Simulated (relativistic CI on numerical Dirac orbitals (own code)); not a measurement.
**Ds80+: q coefficients and field-shift factors**

Computed by Dirac-Coulomb-Breit CI, separate exchange-only KLI orbitals for each configuration, derivatives by finite differences, unscaled Slater integrals, QED left out (own radial code, finite nucleus).

Configurations in the expansion (outside the closed core [Ar] 3d10): 4s², 4s4p, 4p², 4s4d, 4s4f, 4d², 4f², 4p4d. Levels of other configurations are missing.

With x = (α/α₀)² − 1 an excitation energy changes as ω = ω₀ + qx; K = 2q/ω₀ is the relative enhancement. Terms are leading LS components, so labels can repeat. The field-shift factor is F = δν/δ⟨r²⟩ for the transition from the lowest level.

Lowest level 4s² ¹S0.

```
    Level  ω₀ (cm⁻¹)   q (cm⁻¹)      K  F (GHz/fm²)
4s4p ³P°0    1507740     354400   0.47       -74500
4s4p ³P°1    1630994     388700  0.477       -74800
  4p² ³P0    3407147     808100  0.474      -150000
4s4p ³P°2    8568973  1.234e+07   2.88       -95000
4s4p ¹P°1    8802139   1.23e+07   2.79       -94700
  4p² ³P1   10358312  1.273e+07   2.46      -170000
  4p² ¹D2   10373037  1.271e+07   2.45      -166000
 4s4d ³D1   10950293  1.256e+07   2.29       -94500
 4s4d ³D2   11037460  1.257e+07   2.28       -97600
 4s4d ³D3   12232452  1.394e+07   2.28       -94300
 4s4d ¹D2   12353696  1.394e+07   2.26       -95100
4p4d ³F°2   12533582  1.295e+07   2.07      -170000
4p4d ³D°1   12796580  1.296e+07   2.03      -170000
```

At this charge energies of transitions that change n are usually good to better than 1 %, and those within a shell (Δn = 0) to a few per cent.
